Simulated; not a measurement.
Ionisation ladder of indium, from In XLV to In XLIX. Each ion is in the ground configuration listed by NIST, and IE = E(next ion) - E(this ion), with E = 0 for the bare nucleus. All-electron calculation, Dirac Kohn-Sham, PBE, spin-unpolarised, spherical densities, finite nucleus; open shells fill j = l - 1/2 first; Fermi nuclear charge, rms radius 4.6156 fm. Program: a radial shooting solver on a logarithmic mesh with Libxc functionals.

species    configuration  E (hartree)  IE, Delta-SCF (eV)  -e(HOMO) (eV)   HOMO  <r> HOMO (bohr)  IE, NIST (eV)       kind  error (eV)
In XLV      [He] 2s2 2p1  -3302.26952              7450.4         7337.3  2p1/2            0.101           7442  semi-emp.        +8.4
In XLVI         [He] 2s2  -3028.47154              7775.4         7683.7  2s1/2            0.120           7754  semi-emp.       +21.4
In XLVII        [He] 2s1  -2742.73086              7953.9         7866.2  2s1/2            0.120         7953.1     theory        +0.8
In XLVIII           [He]  -2450.42875               32976          32588  1s1/2           0.0295        32837.6     theory      +138.9
In XLIX              1s1  -1238.56480               33703          33359  1s1/2           0.0293        33750.4     theory       -47.3

Reference values: NIST Atomic Spectra Database (exp. = measured, semi-emp. = semi-empirical, theory = theoretical value adopted there). The ionisation energy per charge of the ion left behind rises most, in proportion, at In XLVIII ([He]), from 169.23 to 687.01 eV. Spin polarisation and multiplet splitting are left out, so open shells lie too high by an amount that depends on their filling.

Beside tabulated values, note that spin-unpolarised runs miss the spin-polarisation part of the exchange energy of open shells.

Timing: 5 timed runs behind this needed 0.02 to 0.03 s of wall time each (median 0.02 s), on one thread (processor not recorded).
